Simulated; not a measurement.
Reactions of `[F][In]([Cl])[Cl]`.

Calculated with an electronic-structure code (gas phase, PBE0-D4/def2-TZVP geometries, no zero-point term in ΔE). CBS: MP2 limit from def2 TZ/QZ plus the TZ coupled-cluster correction, frozen cores. This one scheme is used for every species, atoms too. Open shells (•) are unrestricted, without spin–orbit coupling. Spin–orbit coupling would lower the free atoms: a little for Cl, F; strongly for In. Elements past krypton have def2 core potentials. For Ge, In, Se outer-core shells are correlated without core-valence functions, so the limit isn't a true one: a few kJ/mol of doubt a bond, and 10 to 20 or more in all where bonds break to atoms. Scalar relativity is left out up to krypton. One conformer a species, not always the lowest.

(1) Order these by ΔE at CCSD(T)/CBS, lowest first. (An estimate is asked.)
A. `[F][In]([Cl])[Cl]` + H₂Se → `[F][In]([Cl])[SeH]` + HCl
B. `[F][In]([Cl])[Cl]` + `[CH3][GeH]([NH2])[Cl]` → `[F][InH][Cl]` + `[CH3][Ge]([NH2])([Cl])[Cl]`
C. `[F][In]([Cl])[Cl]` → 2 Cl• + F• + In•
D. `[F][In]([Cl])[Cl]` + CH₃OH → `C[O][In]([F])[Cl]` + HCl
E. `[F][In]([Cl])[Cl]` + silanol → `[F][In]([Cl])[O][SiH3]` + HCl
F. `[F][In]([Cl])[Cl]` + ethane → `C[CH2][In]([F])[Cl]` + HCl

Largest T1 diagnostic: 0.016, for `C[O][In]([F])[Cl]`.

Results:

(1) A (-12.1 kJ/mol), B (+20.7 kJ/mol), E (+66.2 kJ/mol), D (+85.7 kJ/mol), F (+106.1 kJ/mol), C (+1086.9 kJ/mol).

Wall-clock times of runs on species here (2 to 10 atoms): PBE0-D4/def2-TZVP relaxation (13 runs), 0.65 s to 1.7 min each; PBE0-D4/def2-TZVP vibrational analysis (13 runs), 1.5 s to 3.2 min each. They ran on 2 to 4 threads of various AMD EPYC and Arm Neoverse processors (where recorded). Some hosts were shared, and the program was a development build.
